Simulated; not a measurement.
Cost and result for the atomization energy of CH3GeNO (`O=C=[N][GeH3]`) (7 atoms, 6 bonds).

```xyz
7

O    -1.139    2.708   -0.364
C    -0.609    1.732   -0.007
N    -0.043    0.769    0.425
Ge    0.368   -0.978    0.050
H     1.177   -1.479    1.247
H     1.194   -1.003   -1.242
H    -0.948   -1.750   -0.108
```

The species carries charge 0 and has multiplicity 1. Correlated methods include outer-core shells of Ge, which these sets cover unevenly. Scalar relativity is left out up to krypton. The structure was optimised at the PBE0-D4/def2-TZVP level. Program: an electronic-structure code. Hardware: A = 2 threads of an AMD EPYC 7R13 on a shared host; B = 2 threads of an AMD EPYC 7R13 on a shared host and a share of an NVIDIA H100 80 GB. Times are those of one run each, without the atoms' runs, and a repeat can differ threefold. Electronic energies, without spin–orbit coupling; frozen cores. CCSD(T)/CBS adds CCSD(T) − MP2 in def2-TZVPP to the MP2 limit, and its time is that of the two runs behind it. T1 = 0.015. With those shells the extrapolation isn't a true limit. B3LYP takes the VWN-RPA correlation (the form of Gaussian; ORCA's B3LYP/G).

CCSD(T)/CBS is a level of theory with its own doubt, some kJ/mol a heavy atom from the limit and from the frozen cores, so smaller differences don't rank the functionals.

```json
{"level": "LDA (SPW92)/def2-TZVPP [A]", "functions": "183", "wall time": "0.9 s"}
{"level": "PBE-D4/def2-TZVPP (with forces) [A]", "functions": "183", "wall time": "1.7 s"}
{"level": "PBE0-D4/def2-TZVPP [A]", "functions": "183", "wall time": "1.9 s"}
{"level": "B3LYP-D4/def2-TZVPP (with forces) [A]", "functions": "183", "wall time": "2.7 s"}
{"level": "r2SCANh-D4/def2-TZVPP [A]", "functions": "183", "wall time": "3.3 s"}
{"level": "B2PLYP/def2-TZVPP [A]", "functions": "183", "wall time": "3.8 s"}
{"level": "CCSD(T)/def2-TZVPP [B]", "functions": "183", "wall time": "3.8 s"}
{"level": "PBE-QIDH/def2-TZVPP [A]", "functions": "183", "wall time": "4 s"}
{"level": "CCSD(T)/def2-SVP [A]", "functions": "89", "wall time": "4.4 s"}
{"level": "B97M-V/def2-TZVPP [A]", "functions": "183", "wall time": "5 s"}
{"level": "ωB97X-V/def2-TZVPP [A]", "functions": "183", "wall time": "5.5 s"}
{"level": "CCSD(T)/def2-QZVPP [B]", "functions": "350", "wall time": "11 s"}
{"level": "CCSD(T)/CBS(def2)", "functions": "–", "wall time": "15 s"}
```

Q: What atomization energy does each give, and how far from CCSD(T)/CBS? (An estimate is asked.)

A: the program gave:
```tsv
level	atomization (kJ/mol)	difference from CCSD(T)/CBS	per bond
LDA (SPW92)/def2-TZVPP [A]	3096.7	474.8	79.1
PBE-D4/def2-TZVPP (with forces) [A]	2726.5	104.6	17.4
PBE0-D4/def2-TZVPP [A]	2629.0	7.1	1.2
B3LYP-D4/def2-TZVPP (with forces) [A]	2632.2	10.3	1.7
r2SCANh-D4/def2-TZVPP [A]	2608.7	-13.2	-2.2
B2PLYP/def2-TZVPP [A]	2613.6	-8.3	-1.4
CCSD(T)/def2-TZVPP [B]	2551.2	-70.7	-11.8
PBE-QIDH/def2-TZVPP [A]	2601.3	-20.6	-3.4
CCSD(T)/def2-SVP [A]	2462.4	-159.5	-26.6
B97M-V/def2-TZVPP [A]	2658.2	36.3	6.1
ωB97X-V/def2-TZVPP [A]	2647.5	25.6	4.3
CCSD(T)/def2-QZVPP [B]	2598.3	-23.6	-3.9
CCSD(T)/CBS(def2)	2621.9	0.0	0.0
```

From r2SCAN to r2SCAN0 (25 % exact exchange), in def2-TZVPP and without D4, the atomization energy moves by −84.1 kJ/mol: exact exchange takes away binding that semilocal exchange gives to molecules. At CCSD(T), def2-SVP lies −159.5 kJ/mol from the extrapolated value and def2-TZVPP −70.6 kJ/mol: correlation converges slowly with the basis, and small sets miss more of it in the bonded molecule than in its fragments. The D4 term adds +19.1 kJ/mol with B3LYP and +9.9 kJ/mol with PBE0; it sums over pairs of atoms, weighted by their polarisabilities, and B3LYP, whose exchange is more repulsive, gets the larger term.

For some Ge, Se and Sn compounds the MP2-based and the directly extrapolated limit differ by 10 to 25 kJ/mol.
